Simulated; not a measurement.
The numbers below are computed, except where a source is named.
No31+, configuration [Xe] 4f14 5d3.

Level of theory: scalar-relativistic Kohn-Sham, SCAN, spin-polarised, spherical densities, finite nucleus; open shells are filled with parallel spins first (spin-orbit coupling, left out, can overturn this in heavy ions); meta-GGA in the generalised Kohn-Sham scheme; Fermi nuclear charge, rms radius 5.9 fm (estimated from 0.836 A^(1/3) + 0.57 fm) (a radial shooting solver on a logarithmic mesh with Libxc functionals).

Energy parts (hartree):
total: -36134.7858
kinetic: 44755.2854
electron-nucleus: -91065.4179
Hartree: 10709.8002
exchange-correlation: -534.4534

Orbitals (lengths in bohr, moments of r in powers of bohr; <r^-3> diverges for s and p1/2):
[
 {"orbital": "1s up", "occ.": "1", "eigenvalue (hartree)": "-5549.884", "<r^4>": "1.106e-07", "<r^-3>": "-", "<r^2>": "0.0001927"},
 {"orbital": "1s down", "occ.": "1", "eigenvalue (hartree)": "-5549.882", "<r^4>": "1.106e-07", "<r^-3>": "-", "<r^2>": "0.0001927"},
 {"orbital": "2s up", "occ.": "1", "eigenvalue (hartree)": "-1110.365", "<r^4>": "0.00001430", "<r^-3>": "-", "<r^2>": "0.002835"},
 {"orbital": "2s down", "occ.": "1", "eigenvalue (hartree)": "-1110.333", "<r^4>": "0.00001430", "<r^-3>": "-", "<r^2>": "0.002835"},
 {"orbital": "2p up", "occ.": "3", "eigenvalue (hartree)": "-890.6770", "<r^4>": "0.00001473", "<r^-3>": "74780", "<r^2>": "0.002705"},
 {"orbital": "2p down", "occ.": "3", "eigenvalue (hartree)": "-890.6436", "<r^4>": "0.00001473", "<r^-3>": "74780", "<r^2>": "0.002705"},
 {"orbital": "3s up", "occ.": "1", "eigenvalue (hartree)": "-314.7419", "<r^4>": "0.0005009", "<r^-3>": "-", "<r^2>": "0.01819"},
 {"orbital": "3s down", "occ.": "1", "eigenvalue (hartree)": "-314.7267", "<r^4>": "0.0005008", "<r^-3>": "-", "<r^2>": "0.01819"},
 {"orbital": "3p up", "occ.": "3", "eigenvalue (hartree)": "-254.9293", "<r^4>": "0.0006551", "<r^-3>": "18970", "<r^2>": "0.02045"},
 {"orbital": "3p down", "occ.": "3", "eigenvalue (hartree)": "-254.9097", "<r^4>": "0.0006548", "<r^-3>": "18970", "<r^2>": "0.02045"},
 {"orbital": "3d up", "occ.": "5", "eigenvalue (hartree)": "-211.1399", "<r^4>": "0.0005150", "<r^-3>": "1889", "<r^2>": "0.01723"},
 {"orbital": "3d down", "occ.": "5", "eigenvalue (hartree)": "-211.1070", "<r^4>": "0.0005149", "<r^-3>": "1889", "<r^2>": "0.01723"},
 {"orbital": "4s up", "occ.": "1", "eigenvalue (hartree)": "-108.7895", "<r^4>": "0.009427", "<r^-3>": "-", "<r^2>": "0.08145"},
 {"orbital": "4s down", "occ.": "1", "eigenvalue (hartree)": "-108.7362", "<r^4>": "0.009420", "<r^-3>": "-", "<r^2>": "0.08145"},
 {"orbital": "4p up", "occ.": "3", "eigenvalue (hartree)": "-89.13711", "<r^4>": "0.01375", "<r^-3>": "5350", "<r^2>": "0.09760"},
 {"orbital": "4p down", "occ.": "3", "eigenvalue (hartree)": "-89.08902", "<r^4>": "0.01371", "<r^-3>": "5348", "<r^2>": "0.09751"},
 {"orbital": "4d up", "occ.": "5", "eigenvalue (hartree)": "-72.27356", "<r^4>": "0.01650", "<r^-3>": "499.9", "<r^2>": "0.1046"},
 {"orbital": "4d down", "occ.": "5", "eigenvalue (hartree)": "-72.21340", "<r^4>": "0.01642", "<r^-3>": "500.0", "<r^2>": "0.1044"},
 {"orbital": "4f up", "occ.": "7", "eigenvalue (hartree)": "-55.63694", "<r^4>": "0.01546", "<r^-3>": "117.2", "<r^2>": "0.09595"},
 {"orbital": "4f down", "occ.": "7", "eigenvalue (hartree)": "-55.57462", "<r^4>": "0.01534", "<r^-3>": "117.4", "<r^2>": "0.09568"},
 {"orbital": "5s up", "occ.": "1", "eigenvalue (hartree)": "-48.37859", "<r^4>": "0.1247", "<r^-3>": "-", "<r^2>": "0.3031"},
 {"orbital": "5s down", "occ.": "1", "eigenvalue (hartree)": "-48.11155", "<r^4>": "0.1240", "<r^-3>": "-", "<r^2>": "0.3022"},
 {"orbital": "5p up", "occ.": "3", "eigenvalue (hartree)": "-41.41773", "<r^4>": "0.1842", "<r^-3>": "1661", "<r^2>": "0.3679"},
 {"orbital": "5p down", "occ.": "3", "eigenvalue (hartree)": "-41.13148", "<r^4>": "0.1834", "<r^-3>": "1667", "<r^2>": "0.3670"},
 {"orbital": "5d up", "occ.": "3", "eigenvalue (hartree)": "-34.77959", "<r^4>": "0.2553", "<r^-3>": "152.3", "<r^2>": "0.4296"}
]

The highest occupied level is 5d up at -946.40 eV. The electron density at the nucleus is 1.636e+07 e/bohr^3 (large components only). For comparison, the ionisation energy in NIST's Atomic Spectra Database is 969 eV (theoretical). In exact Kohn-Sham theory the highest level is minus the ionisation energy, but local and semilocal functionals leave it too shallow, through self-interaction and a potential that decays too fast; potentials with the right tail come closer. Summed over all electrons, <r^2> = 7.587 bohr^2, which gives a Langevin (diamagnetic) susceptibility term of -6.01 x 10^-6 cm^3/mol. The spin density at the nucleus is -88.4 e/bohr^3 (1s -9.3, 2s -16.7, 3s 4.5, 4s 77.7, 5s -144.5). The density falls to 0.001 e/bohr^3 at r = 1.41 bohr.

Empty levels of this run are not shown, since the potential may be unsettled where no density lies.

Cost: the calculation behind this took 0.27 s of wall time on one thread (processor not recorded).
